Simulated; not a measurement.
The gradient vanishes at this geometry of WF5(OH) (point group C4v).

```xyz
8

W     -0.1333     0.2738    -0.0548
F     -0.9085     1.9037    -0.4242
F      1.2629     1.1929     0.7280
F      0.7113     0.3884    -1.6924
F     -1.0349     0.2808     1.5553
F     -1.5896    -0.5226    -0.8623
O      0.6361    -1.3357     0.3000
H      1.0559    -2.1811     0.4501
```
Charge 0, spin multiplicity 1.

**Question.** Is this stationary point a minimum or a saddle point for PBE0/def2-TZVP with def2 ECPs, unrestricted? Give the evidence from the Hessian.

**Answer.** Saddle of order 2, 76i, 76i cm⁻¹. Modes (cm⁻¹): 76i, 76i, 167, 180, 180, 272, 304, 314, 314, 353, 353, 662 (the lowest ones). The lowest imaginary mode moves mainly H8. Stepping along it and relaxing lowers the energy by 0.07 kcal/mol: the bonds are kept, in a shape that is octahedral, trans F/F, F/F, F/O (that point against this one: sorted bond angles differing by up to 27°), and the point group is then Cs (minimum). At this point <S²> = 0.00. Spin–orbit coupling is left out, which matters for heavy atoms.
